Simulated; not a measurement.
Basis-set extrapolation for C2H6BFOSi (`BC(=C)O[SiH2]F`) (PBE0-D4/def2-TZVP geometry, frozen core). Multiplicity 1, RHF reference.

```tsv
	def2-TZVPP	def2-QZVPP
HF	-567.348819	-567.371726
MP2 correlation	-1.018402	-1.098125
CCSD(T) correlation	-1.100830	not run
```

Energies in hartree. Use E(X) = E(∞) + A·exp(−7.88·√X) for Hartree–Fock and E(X) = E(∞) + B·X^(−2.97) for correlation, with X = 3 and 4, and add CCSD(T) minus MP2 of the smaller set to the MP2 limit.

Task: What is the CCSD(T) energy at the basis-set limit?

Result: HF limit: -567.371726 + (-0.022907) × 0.13774 = -567.37488. MP2 limit: -1.098125 + (-0.079723) × 0.74074 = -1.15718. Higher-order term: -1.100830 − (-1.018402) = -0.08243. Total: -568.61449 hartree, 432.8 kJ/mol below CCSD(T)/def2-TZVPP.

Wall times of runs on this molecule (12 atoms): PBE0-D4/def2-TZVPP single point, 2.9 s; CCSD(T)/def2-TZVPP single point, 3.8 min. They ran on 4 threads of Arm Neoverse V2. The hosts were shared, so the times are rough. The program was a development build.
